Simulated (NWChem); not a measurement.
System: CH2FNO2Si; SMILES O[Si@@]1(F)N=CO1

NWChem input:

```
start job
memory heap 200 mb stack 900 mb global 1100 mb
geometry units angstroms noautosym nocenter noautoz
  O      1.286390     1.307514     0.065077
  Si     0.003381     0.323700    -0.064504
  F     -1.332851     1.211321    -0.113372
  N      0.123166    -1.085579    -1.102677
  C      0.002093    -1.718968     0.007529
  O     -0.130243    -0.935934     1.121288
  H      1.166609     2.209818     0.376175
  H     -0.006160    -2.807822     0.167166
end
basis spherical
  * library 6-311g**
end
dft
  xc pbe0
  iterations 150
end
tddft
  cis
  ecut -63.0
  nroots 6
  notriplet
end
task tddft energy
```

Output (shortened):

```
             Northwest Computational Chemistry Package (NWChem) 7.3.0
             --------------------------------------------------------

                             Geometry "geometry" -> ""
                             -------------------------

 Output coordinates in angstroms (scale by  1.889725989 to convert to a.u.)

  No.       Tag          Charge          X              Y              Z
 ---- ---------------- ---------- -------------- -------------- --------------
    1 O                    8.0000     1.28639000     1.30751400     0.06507700
    2 Si                  14.0000     0.00338100     0.32370000    -0.06450400
    3 F                    9.0000    -1.33285100     1.21132100    -0.11337200
    4 N                    7.0000     0.12316600    -1.08557900    -1.10267700
    5 C                    6.0000     0.00209300    -1.71896800     0.00752900
    6 O                    8.0000    -0.13024300    -0.93593400     1.12128800
    7 H                    1.0000     1.16660900     2.20981800     0.37617500
    8 H                    1.0000    -0.00616000    -2.80782200     0.16716600

 Effective nuclear repulsion energy (a.u.)     314.7336841220

                                 NWChem DFT Module
                                 -----------------

 Summary of "ao basis" -> "ao basis" (spherical)
 ------------------------------------------------------------------------------
       Tag                 Description            Shells   Functions and Types
 ---------------- ------------------------------  ------  ---------------------
 O                          6-311g**                 8       18   4s3p1d
 Si                         6-311g**                12       26   6s5p1d
 F                          6-311g**                 8       18   4s3p1d
 N                          6-311g**                 8       18   4s3p1d
 C                          6-311g**                 8       18   4s3p1d
 H                          6-311g**                 4        6   3s1p

[...]

                                NWChem TDDFT Module
                                -------------------

            General Information
            -------------------
           No. of orbitals :     256
            Alpha orbitals :     128
             Beta orbitals :     128
        Alpha frozen cores :       0
         Beta frozen cores :       0
     Alpha frozen virtuals :       0
      Beta frozen virtuals :       0
         Spin multiplicity :       1
    Number of AO functions :     128
        Use of symmetry is : off
      Symmetry adaption is : off
         Schwarz screening :  0.10D-07

              XC Information
              --------------
                  PBE0 Method XC Functional
              Hartree-Fock (Exact) Exchange   0.25
   PerdewBurkeErnzerhof Exchange Functional   0.75
     Perdew 1991 LDA Correlation Functional   1.00 local
    PerdewBurkeErnz. Correlation Functional   1.00 non-local

             TDDFT Information
             -----------------
          Calculation type : Tamm-Dancoff TDDFT
         Wavefunction type : Restricted singlets
          No. of electrons :      54
           Alpha electrons :      27
            Beta electrons :      27
              No. of roots :       6
          Max subspacesize :    5200
            Max iterations :     100
               Target root :       1
           Target symmetry : none
             Energy Cutoff :-0.63D+02
      Symmetry restriction : off
                 Algorithm : Optimal
        Davidson threshold :  0.10D-03

    6 smallest eigenvalue differences (eV)
--------------------------------------------------------
  No. Spin  Occ  Vir  Irrep   E(Occ)    E(Vir)   E(Diff)
--------------------------------------------------------
    1    1    1   28 a       -66.348    -0.023  1804.807
    2    1    1   29 a       -66.348     0.010  1805.708
    3    1    1   30 a       -66.348     0.059  1807.030
    4    1    1   31 a       -66.348     0.073  1807.403
    5    1    1   32 a       -66.348     0.089  1807.841
    6    1    1   33 a       -66.348     0.115  1808.547
--------------------------------------------------------

  Entering Davidson iterations
  Restricted singlet excited states

  Iter   NTrls   NConv    DeltaV     DeltaE      Time
  ----  ------  ------  ---------  ---------  ---------
    1      6       0     0.90E-01   0.10+100       41.1
    2     12       0     0.22E-01   0.95E-02       41.1
    3     18       0     0.80E-02   0.25E-03       40.9
    4     24       3     0.41E-03   0.49E-05       41.9
    5     27       6     0.64E-04   0.27E-07       37.5
  ----  ------  ------  ---------  ---------  ---------
  Convergence criterion met

  Ground state a        -633.586126279587 a.u.

  ----------------------------------------------------------------------------
  Root   1 singlet a             66.253957365 a.u.             1802.8627 eV
  ----------------------------------------------------------------------------
     Transition Moments    X  0.00550   Y -0.00064   Z  0.00094
     Dipole Oscillator Strength                    0.0013913012
     Electric Quadrupole                           0.0000187391
     Magnetic Dipole                               0.0000309112
     Total Oscillator Strength                     0.0014409515

[...]
```

Level: PBE0/6-311G** (spherical d), restricted-window TDA. Coordinates come from a PBE0/def2-SVP optimisation. The quadrupole and magnetic terms of the printed total strengths depend on the origin.
